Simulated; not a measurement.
A structure relaxed at PBE-D4/def2-SVP, charge 0, singlet:

```xyz
22

Al   -0.594    0.831    0.361
S    -0.211   -1.415   -0.735
C     0.794   -2.287    0.506
C     1.052   -1.018   -1.983
H     1.630   -1.647    0.848
H     1.170   -3.240    0.087
H     0.124   -2.498    1.360
H     1.865   -0.414   -1.537
H     1.452   -1.951   -2.426
H     0.543   -0.426   -2.766
C     1.241    1.257    1.020
H     1.252    2.297    1.419
H     2.031    1.231    0.236
H     1.579    0.608    1.858
C    -1.936    0.260    1.715
H    -2.256    1.132    2.328
H    -1.547   -0.493    2.434
H    -2.859   -0.158    1.260
C    -1.228    1.813   -1.251
H    -1.565    2.834   -0.964
H    -2.097    1.327   -1.745
H    -0.440    1.957   -2.023
```

**Question.** Give its formula, name or SMILES.

**Answer.** Al(SMe2)Me3 (C₅H₁₅AlS).

**Question.** Summarise the bond lengths by kind (pairs closer than 1.2 times the sum of covalent radii, bridged metal pairs left out).

**Answer.** 3 × Al–C 1.99 to 2.00 Å; 2 × C–S 1.82 Å; 1 × Al–S 2.53 Å; 15 × C–H 1.11 Å.

The PBE-D4/def2-SVP relaxation behind this (22 atoms in its input) took 15 s (wall time) on one NVIDIA H100 GPU, with 2 threads of AMD EPYC 7R13. The host and GPU were shared with other jobs. The program was a development build.
